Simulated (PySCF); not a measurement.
C2H5ClFNSi, SMILES N[Si@H](Cl)/C=C/F. Heavy atoms are numbered as in [NH2:1][Si@H:2]([Cl:3])/[CH:4]=[CH:5]/[F:6]. Hydrogens are named by the atom that carries them.

The structure is a stationary point at TPSSh-D3(BJ)/def2-SVP. The structure was generated by enumeration; whether it is a known compound was not checked. Other conformers were not sampled.

Calculation: PBE/def2-TZVP (PySCF).

Atomic charges (e), one atom of each kind:

```json
[
 {"atom": "N1 (NH2)", "meta-Löwdin": "-0.70", "IAO": "-0.83", "Löwdin": "-0.24", "Mulliken": "-0.56"},
 {"atom": "Si2 (SiH)", "meta-Löwdin": "0.86", "IAO": "1.02", "Löwdin": "-0.12", "Mulliken": "0.45"},
 {"atom": "Cl3", "meta-Löwdin": "-0.34", "IAO": "-0.36", "Löwdin": "0.18", "Mulliken": "-0.26"},
 {"atom": "C4 (CH)", "meta-Löwdin": "-0.44", "IAO": "-0.53", "Löwdin": "-0.30", "Mulliken": "-0.26"},
 {"atom": "C5 (CH)", "meta-Löwdin": "0.19", "IAO": "0.18", "Löwdin": "-0.30", "Mulliken": "0.09"},
 {"atom": "F6", "meta-Löwdin": "-0.23", "IAO": "-0.24", "Löwdin": "0.20", "Mulliken": "-0.14"},
 {"atom": "H on N1", "meta-Löwdin": "0.24", "IAO": "0.28", "Löwdin": "0.16", "Mulliken": "0.24"},
 {"atom": "H on Si2", "meta-Löwdin": "-0.10", "IAO": "-0.13", "Löwdin": "-0.02", "Mulliken": "-0.02"},
 {"atom": "H on C4", "meta-Löwdin": "0.15", "IAO": "0.18", "Löwdin": "0.15", "Mulliken": "0.13"},
 {"atom": "H on C5", "meta-Löwdin": "0.13", "IAO": "0.16", "Löwdin": "0.13", "Mulliken": "0.12"}
]
```

Computed Mayer and Wiberg (Löwdin basis) orders of the bonds:
```json
[
 {"bond": "N1–Si2", "Mayer": "1.24", "Wiberg": "1.58"},
 {"bond": "Si2–Cl3", "Mayer": "1.10", "Wiberg": "1.71"},
 {"bond": "Si2–C4", "Mayer": "1.01", "Wiberg": "1.12"},
 {"bond": "C4–C5", "Mayer": "1.83", "Wiberg": "2.10"},
 {"bond": "C5–F6", "Mayer": "1.10", "Wiberg": "1.80"}
]
```
